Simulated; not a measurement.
```yaml
crystal:
  periodic: [false, false, false]
  atoms:
    - {symbol: Zr, position_ang: [0.000256, -0.009617, -1.872355]}
    - {symbol: C, position_ang: [-1.524938, -2.239159, 0.499877]}
    - {symbol: C, position_ang: [-0.687470, -1.008669, 0.324286]}
    - {symbol: C, position_ang: [0.749490, -0.963417, 0.312879]}
    - {symbol: C, position_ang: [1.662358, -2.153114, 0.361438]}
    - {symbol: C, position_ang: [1.151754, 0.417088, 0.316034]}
    - {symbol: C, position_ang: [2.554287, 0.931625, 0.445736]}
    - {symbol: C, position_ang: [-0.037016, 1.225552, 0.311240]}
    - {symbol: C, position_ang: [-0.074194, 2.720013, 0.430105]}
    - {symbol: C, position_ang: [-1.173263, 0.344304, 0.306945]}
    - {symbol: C, position_ang: [-2.615171, 0.756086, 0.353742]}
    - {symbol: H, position_ang: [-1.672634, -2.441260, 1.583257]}
    - {symbol: H, position_ang: [-1.049942, -3.132939, 0.053180]}
    - {symbol: H, position_ang: [-2.525072, -2.131862, 0.039049]}
    - {symbol: H, position_ang: [2.652758, -1.927581, -0.077240]}
    - {symbol: H, position_ang: [1.240988, -3.017679, -0.187897]}
    - {symbol: H, position_ang: [1.825033, -2.479083, 1.411681]}
    - {symbol: H, position_ang: [2.690440, 1.902608, -0.068281]}
    - {symbol: H, position_ang: [2.805396, 1.086032, 1.517712]}
    - {symbol: H, position_ang: [3.294125, 0.226542, 0.023073]}
    - {symbol: H, position_ang: [0.781615, 3.199481, -0.083132]}
    - {symbol: H, position_ang: [-0.027693, 3.018626, 1.500006]}
    - {symbol: H, position_ang: [-0.999699, 3.146027, -0.000135]}
    - {symbol: H, position_ang: [-2.770140, 1.757149, -0.091165]}
    - {symbol: H, position_ang: [-2.976842, 0.793783, 1.404240]}
    - {symbol: H, position_ang: [-3.264865, 0.042917, -0.190367]}
    - {symbol: Br, position_ang: [2.321959, -0.161255, -2.870404]}
    - {symbol: Br, position_ang: [-1.063091, 2.054761, -2.881397]}
    - {symbol: Br, position_ang: [-1.268419, -1.956970, -2.872114]}
basis:
  gaussian: {orbitals: def2-SVP}
total_charge: -1
magnetization: {spin_polarized: true, initial_magnetization: 1}
hamiltonian: {xc: {name: B2GP-PLYP}}
scf: {omitted_lower_state_checks: [starts]}
```

```sh
$ dft run in.yaml --threads 2 --pin off --events-out ev --progress --plain --max-ram 32768MiB --backend cuda --devices 0, --max-vram 18GiB
```

Shortened log:

```
Functional definition: B2GP-PLYP
3489 factors; integrals over basis functions are off by at most 1.4e-3 eV
mean field evaluation 1: about -221913.3369 eV, gradient 3.4e1 eV
mean field evaluation 2: about -221913.5180 eV, gradient 3.4e1 eV
mean field evaluation 4: about -221920.1930 eV, gradient 8.7e0 eV
mean field evaluation 8: about -221920.8015 eV, gradient 1.1e0 eV
mean field evaluation 16: about -221920.8476 eV, gradient 2.4e-2 eV
mean field evaluation 32: about -221920.8476 eV, gradient 3.5e-4 eV
mean field -221920.84891477 eV, -8155.4407742637 hartree, gradient 2.1e-8 eV, S^2 0.755831; 0 other end points of the search recorded, 0 dependent functions left out
37 core orbitals not correlated: weight in the atoms' cores, before any rotation towards them, 1.000 or more for the frozen orbitals, at most 0.000 for the correlated occupied ones
reference -221920.84910977 eV, -8155.4407814299 hartree; 60, 59 occupied and 245, 246 virtual orbitals, 3489 factors
second order -74.23093025 eV of doubles, -0.00000000 eV of singles
Total energy: -221947.57224466 eV, -8156.4228385235 hartree
Checks for a lower state left out: starts
```

Run time 20 s (2 threads of AMD EPYC 7R13 on a shared host and a share (18 GiB) of an NVIDIA H100 80GB HBM3), peak host memory 2 GiB.

In the def2 sets Zr takes a core potential; there is no spin–orbit coupling. Correlated methods freeze 37 core orbitals; core or outer-core shells of Zr, Br are correlated, in sets that lack core-valence functions. The highest occupied level of an anion often lies above zero with these methods, and sets without diffuse functions describe the outer electron poorly.
